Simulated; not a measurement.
Reactions of C₆H₁₂, SMILES `C=C(C)CCC`.

Calculated with an electronic-structure code (gas phase, PBE0-D4/def2-TZVP geometries, no zero-point term in ΔE). CCSD(T)/CBS adds triple-zeta CCSD(T) − MP2 to the extrapolated MP2 energy (def2 sets, frozen cores). This one scheme is used for every species. Triplets are unrestricted, without spin–orbit coupling. Each species was taken in one conformer, which may not be the lowest.

(1) Order these by ΔE at CCSD(T)/CBS, lowest first. (Estimate.)
A. `C=C(C)CCC` → `C=CCCC` + `[CH2]` (triplet)
B. `C=C(C)CCC` + `S[Si]Cl` → `CS[Si]Cl` + `C=C(C)CC`
C. `C=C(C)CCC` → `C/C=C(/C)CC`
D. `C=C(C)CCC` + `OC(F)(F)F` → `CCOC(F)(F)F` + `C=C(C)C`
E. `C=C(C)CCC` + H₂ → `C=CCCC` + CH₄

Largest T1 diagnostic: 0.014, for `S[Si]Cl`.

## Answers

(1) E (-0.57 eV), C (-0.02 eV), B (+0.16 eV), D (+0.29 eV), A (+4.65 eV).

Wall-clock times of runs on species here: PBE0-D4/def2-TZVP vibrational analysis (9 runs), 0.15 s to 3.6 min each. They ran on 2 to 4 threads of various AMD EPYC and Arm Neoverse processors (where recorded), plus one NVIDIA H100 GPU for one of the runs. Some shared hosts and GPUs; development build.
